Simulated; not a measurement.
CH3BNO, SMILES `N[B-]C=O` (charge -1, multiplicity 3).

Cartesian coordinates (Å):
```xyz
7

N     -1.3226    -0.2865     0.0335
B     -0.2157     0.3562     0.7179
C      1.2373     0.2172     0.3442
O      2.3070     0.6510     0.8555
H     -1.1287    -0.6667    -0.8900
H     -2.2285     0.1496     0.0560
H      1.3510    -0.4208    -0.5959
```
Charge -1, spin multiplicity 3.

Problem. Give the CASSCF energy and the corrected energy for the program with frozen-core SC-NEVPT2@CASSCF(2e,2o)/aug-cc-pVTZ // PBE0-D3(BJ)/def2-TZVPD.

Solution. A triplet with two electrons in two orbitals is a single configuration, so both active orbitals are singly occupied and the CASSCF energy equals the ROHF energy.
```
Property                   Result
-------------------  ------------
CASSCF energy        -193.6242 Ha
corrected energy     -194.3383 Ha
```
